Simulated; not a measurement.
Input file for `C=[CH][Al]([OH])[OH]`:

```yaml
crystal:
  periodic: [false, false, false]
  atoms:
    - {symbol: C, position_ang: [-1.044628, -1.465685, -0.609191]}
    - {symbol: C, position_ang: [0.176311, -0.928448, -0.606643]}
    - {symbol: Al, position_ang: [0.586785, 0.730763, 0.292926]}
    - {symbol: O, position_ang: [-0.551965, 1.618771, 1.182216]}
    - {symbol: O, position_ang: [2.162349, 1.338156, 0.191520]}
    - {symbol: H, position_ang: [-1.885767, -0.999036, -0.100450]}
    - {symbol: H, position_ang: [-1.276257, -2.399511, -1.117777]}
    - {symbol: H, position_ang: [0.951338, -1.472150, -1.146513]}
    - {symbol: H, position_ang: [-1.465562, 1.372209, 1.305599]}
    - {symbol: H, position_ang: [2.430496, 2.153733, 0.611213]}
basis:
  gaussian: {orbitals: def2-TZVPP}
correlation: {method: ccsd_t}
```

```sh
$ dft run in.yaml --threads 4 --pin off --events-out ev --progress --plain --max-ram 10444MiB
```

Output of the program, abridged:

```
Functional definition: HF
1429 factors; integrals over basis functions are off by at most 7.7e-4 eV
mean field evaluation 1: about -12796.8975 eV, gradient 5.7e1 eV
mean field evaluation 2: about -12797.0699 eV, gradient 5.7e1 eV
mean field evaluation 4: about -12803.0414 eV, gradient 3.8e0 eV
mean field evaluation 8: about -12803.1187 eV, gradient 2.4e-1 eV
mean field -12803.11903785 eV, -470.5059463752 hartree, gradient 9.6e-6 eV, S^2 0.000000; 0 other end points of the search recorded, 0 dependent functions left out
9 core orbitals not correlated: weight in the atoms' cores, before any rotation towards them, 1.000 or more for the frozen orbitals, at most 0.000 for the correlated occupied ones
reference -12803.11903785 eV, -470.5059463752 hartree; 14, 14 occupied and 213, 213 virtual orbitals, 1429 factors
second order -23.93295190 eV of doubles, -0.00000000 eV of singles
cycle   1  -23.95765988 eV  change   -2.5e-2 eV  update   1.0e-1
cycle   2  -24.49374490 eV  change   -5.4e-1 eV  update   3.1e-2
cycle   3  -24.63119260 eV  change   -1.4e-1 eV  update   1.7e-2
cycle   4  -24.61862225 eV  change    1.3e-2 eV  update   4.3e-3
cycle   5  -24.61733989 eV  change    1.3e-3 eV  update   1.9e-3
cycle   6  -24.61835421 eV  change   -1.0e-3 eV  update   5.2e-4
cycle   7  -24.61815772 eV  change    2.0e-4 eV  update   2.1e-4
cycle   8  -24.61804919 eV  change    1.1e-4 eV  update   6.1e-5
cycle   9  -24.61806251 eV  change   -1.3e-5 eV  update   2.5e-5
perturbative correction -0.96409945 eV, -0.0354300013 hartree
Total energy: -12828.70119981 eV, -471.4460734869 hartree
```

Hardware: 4 threads of an Arm Neoverse V1 on a shared host. Wall time 110 s, peak host memory 4.4 GiB.

Correlation energy per correlated electron: -0.914 eV. T1 diagnostic: 0.0125.
